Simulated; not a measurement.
Species: Pa LXX. Configuration: [Ar] 3d4 (the NIST ground configuration). Method: scalar-relativistic Kohn-Sham, LDA (Slater exchange, VWN5 correlation), spin-polarised, spherical densities, finite nucleus; open shells are filled with parallel spins first (spin-orbit coupling, left out, can overturn this in heavy ions); Fermi nuclear charge, rms radius 5.6995 fm; computed with a radial shooting solver on a logarithmic mesh with Libxc functionals.

Radial electron density D(r) = 4 pi r^2 rho(r):

r (bohr),D(r) (e/bohr),spin D(r)
0.001298,28.91,-0.00121
0.001611,37.72,-0.00156
0.001999,48.52,-0.00199
0.002481,61.32,-0.00247
0.003079,75.84,-0.00298
0.003821,91.34,-0.00348
0.004743,106.5,-0.00386
0.005839,119.0,-0.00392
0.007247,127.7,-0.00321
0.008995,130.3,-0.000410
0.01116,126.5,0.00833
0.01385,119.1,0.0342
0.0172,113.7,0.108
0.02134,117.4,0.307
0.02628,132.6,0.786
0.03261,154.4,1.93
0.04047,167.0,4.36
0.05023,155.6,8.87
0.06234,123.6,15.9
0.07737,95.80,24.7
0.09603,93.30,31.8
0.1182,103.3,32.9
0.1467,94.41,26.0
0.1821,58.68,14.6
0.226,22.49,5.42
0.2805,4.844,1.20
0.3482,0.5225,0.139
0.4321,0.02438,0.00733

D(r) has 3 maxima, at r = 0.00878, 0.0411, 0.124 bohr, and minima at 0.0179, 0.0872 bohr, inside which lie 1.87, 10.89 electrons.

Cost: the run behind this took 0.11 s (wall time) on one thread (processor not recorded).
